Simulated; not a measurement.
`C#CC#[C][AlH2]`, 8 atoms. The species carries charge 0 and has multiplicity 1. All runs use 2 threads of an Arm Neoverse N1 on a shared host. Correlated methods freeze the cores.

How many basis functions does each run have, and how long does it take? RKS PBE0-D4/def2-SVP energy; RHF-MP2/def2-QZVPP energy; RKS ωB97M-V/def2-SVP energy; RKS revPBE-D4/def2-TZVPP energy; RKS PBE0-D4/def2-TZVP relaxation (4 steps); RKS PBE-QIDH (frozen core)/def2-TZVPP energy; RHF-CCSD(T)/def2-SVP energy; RKS BLYP-D4/def2-TZVPP energy; RKS ωB97M-V/def2-QZVPP energy; direct RPA on PBE orbitals/def2-TZVPP energy; RHF-CCSD(T)/def2-TZVPP energy; RKS HSE06 (plane-wave form)-D4/def2-TZVPP energy. (An estimate is asked.)

The calculation gave: Other jobs shared the machine, so times are rough.

| level | job | functions | wall time | peak host memory (GiB) |
| --- | --- | --- | --- | --- |
| RKS PBE0-D4/def2-SVP | energy | 89 | 1.9 s | 0.16 |
| RKS revPBE-D4/def2-TZVPP | energy | 208 | 3.7 s | 0.21 |
| RKS BLYP-D4/def2-TZVPP | energy | 208 | 4 s | 0.21 |
| RHF-CCSD(T)/def2-SVP | energy | 89 | 5.5 s | 0.29 |
| RKS HSE06 (plane-wave form)-D4/def2-TZVPP | energy | 208 | 5.5 s | 0.4 |
| RKS ωB97M-V/def2-SVP | energy | 89 | 8 s | 0.24 |
| direct RPA on PBE orbitals/def2-TZVPP | energy | 208 | 8.5 s | 0.36 |
| RKS PBE-QIDH (frozen core)/def2-TZVPP | energy | 208 | 12 s | 0.42 |
| RKS PBE0-D4/def2-TZVP | relaxation (4 steps) | 179 | 31 s | 0.38 |
| RHF-MP2/def2-QZVPP | energy | 388 | 31 s | 1.5 |
| RKS ωB97M-V/def2-QZVPP | energy | 388 | 35 s | 1.1 |
| RHF-CCSD(T)/def2-TZVPP | energy | 208 | 120 s | 2.7 |
